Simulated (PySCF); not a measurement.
C6H6N, doublet (typed; the unrestricted solution is spin-contaminated), at a GFN2-xTB geometry; HF/3-21G run with PySCF.

This input is right and runs as meant.

PySCF was given this input:
```python
from pyscf import gto, scf

mol = gto.Mole()
mol.atom = '''
    N     2.29860263   -0.10269741   -0.43202811
    C     0.94730490   -0.07104129   -0.15047653
    C     0.15454108   -1.19702592   -0.15877412
    C    -1.18662254   -1.21384003    0.04392116
    C    -1.83247905    0.00333077    0.27756657
    C    -1.08410192    1.16547363    0.29608986
    C     0.28195560    1.14034632    0.08972417
    H     2.75252956   -0.99209279   -0.30019751
    H     2.83504755    0.69160033   -0.12177972
    H    -1.75091955   -2.13455025    0.02770138
    H    -2.89960850    0.02395912    0.44019263
    H    -1.57189258    2.11263484    0.47896231
    H     0.86103691    2.05386958    0.11101112
'''
mol.basis = '3-21g'
mol.spin = 1
mol.verbose = 5
mol.build()

mf = scf.UHF(mol)
mf.kernel()
```

It converges to -283.50093 Eh.

Edit:
```diff
 mol.spin = 1
+mol.max_memory = 4
 mol.build()
```

Predict the outcome of the edited job.

max_memory was typed in GB, but PySCF reads MB. The program accepts it and gives the same energy as the correct input, -283.50093 Eh, so here the slip does no harm.

Edit:
```diff
 mf = scf.UHF(mol)
+mf.max_cycle = 2
 mf.kernel()
```

What happens when this is run?

max_cycle is too small for the SCF. The run doesn't converge: `SCF not converged.`.

Edit:
```diff
 mol.basis = '3-21g'
-mol.spin = 1
+mol.spin = 3
 mol.build()
```

What happens when this is run?

The spin was typed as 3, another state of the same parity. The run ends without an error, but with the wrong result: -283.33390 Eh against -283.50093 Eh for the correct input (104.8 kcal/mol). Signs: electrons (alpha, beta) 26, 23 in place of 25, 24; <S^2> 3.79 in place of 1.31.

Edit:
```diff
-    C    -1.18662254   -1.21384003    0.04392116
+C    -1.18662254   -1.21384003
```

What does the program do after this edit?

The z coordinate of atom 4 was lost. The program stops before any SCF cycle: `ValueError: Coordinates error in C    -1.18662254   -1.21384003`.
